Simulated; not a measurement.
Reactions of C2H5ClF2Si, SMILES `FC[SiH](F)CCl`.

Computed with an electronic-structure code on PBE0-D4/def2-TZVP structures; ΔE is electronic, products minus reactants. CCSD(T)/CBS is the MP2 limit (def2-TZVPP, def2-QZVPP) plus CCSD(T) − MP2 in def2-TZVPP, frozen cores. This one scheme is used for every species, atoms too. DFT in def2-TZVPP. No spin–orbit coupling; open shells (•) take unrestricted orbitals. Spin–orbit coupling would lower the free atoms: a little for C, Cl, F, Si. One conformer a species, not always the lowest.

```
                                            reaction  ωB97M-V (kcal/mol)  CCSD/CBS(def2) (kcal/mol)  r2SCAN-D4 (kcal/mol)  B2PLYP (kcal/mol)  CCSD(T)/CBS(def2) (kcal/mol)
       `FC[SiH](F)CCl` + NH₃ → `N[SiH](F)CCl` + `CF`               -20.1                      -21.1                 -20.0              -21.1                         -20.5
       `FC[SiH](F)CCl` + H–F → `FC[SiH](F)F` + `CCl`               -36.3                      -36.9                 -37.2              -38.6                         -35.8
       `FC[SiH](F)CCl` + H₂S → `FC[SiH](F)S` + `CCl`               -15.9                      -16.1                 -17.2              -16.7                         -16.2
`FC[SiH](F)CCl` → `FC[SiH](F)Cl` + `[CH2]` (triplet)                73.3                       69.4                  66.6               69.9                          72.5
       `FC[SiH](F)CCl` + NH₃ → `N[SiH](F)CF` + `CCl`               -17.6                      -18.1                 -17.6              -18.8                         -17.5
        `FC[SiH](F)CCl` + H–F → `FCCl` + `FC[SiH2]F`                19.5                       21.2                  18.4               17.8                          21.8
       `FC[SiH](F)CCl` + H₂O → `O[SiH](F)CCl` + `CF`               -31.0                      -31.6                 -31.7              -32.6                         -31.1
    `FC[SiH](F)CCl` → 2 C• + Cl• + 2 F• + 5 H• + Si•               970.5                      953.9                 969.7              954.4                         968.4
```

Largest T1 diagnostic: 0.012, for Si•.

Wall times of runs on species here (2 to 11 atoms): PBE0-D4/def2-TZVPP single point (16 runs), 0.15 to 3.5 s each; B97M-V/def2-TZVPP single point (14 runs), 0.45 to 11 s each; wB97M-V/def2-TZVPP single point (16 runs), 0.55 to 14 s each; PBE0-D4/def2-TZVP vibrational analysis (14 runs), 0.8 s to 2.6 min each; PBE0-D4/def2-TZVP relaxation (15 runs), 0.6 to 74 s each; MP2/def2-QZVPP single point (8 runs), 9 to 21 s each. They ran on 2 to 4 threads of various AMD EPYC, Arm Neoverse and Intel Xeon processors (where recorded). Some hosts were shared with other jobs. The program was a development build.
